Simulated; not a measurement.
C5H5NO2 (`CN1C(=O)C=CC1=O`) at its PBE0-D4/def2-TZVP geometry, where that method's forces vanish. Total charge 0; spin multiplicity 1.

```xyz
13

C     1.4847   -1.1199    0.3812
N     0.3598   -0.2714    0.0921
C     0.4302    1.1024   -0.0681
O     1.4269    1.7698    0.0185
C    -0.9643    1.5587   -0.3557
C    -1.7637    0.4991   -0.3549
C    -0.9421   -0.7163   -0.0665
O    -1.3103   -1.8578    0.0216
H     1.9592   -1.4773   -0.5356
H     1.1371   -1.9774    0.9558
H     2.2134   -0.5504    0.9565
H    -1.2015    2.5990   -0.5233
H    -2.8293    0.4415   -0.5216
```

**Question.** What forces (eV/Å) does ωB97M-V/def2-TZVPP give on these atoms? (Estimate.)

**Answer.** Computed: 
```
C1   0.264 -0.199  0.050
N2  -0.044  0.033 -0.007
C3   0.164  0.073  0.021
O4   0.021  0.002 -0.001
C5  -0.290  0.057 -0.055
C6  -0.135  0.264 -0.055
C7  -0.025 -0.178  0.020
O8   0.004 -0.021  0.000
H9  -0.036  0.027  0.080
H10  0.035  0.068 -0.039
H11 -0.056 -0.052 -0.039
H12  0.011 -0.088  0.012
H13  0.088  0.013  0.012
```

Wall times of runs on this molecule (13 atoms): PBE0-D4/def2-TZVPP single point, 3.2 s; PBE0-D4/def2-TZVP vibrational analysis, 3.8 min. They ran on one NVIDIA H100 GPU, with 2 threads of AMD EPYC 7R13. The hosts and some GPUs were shared, so the times are rough. The program was a development build.
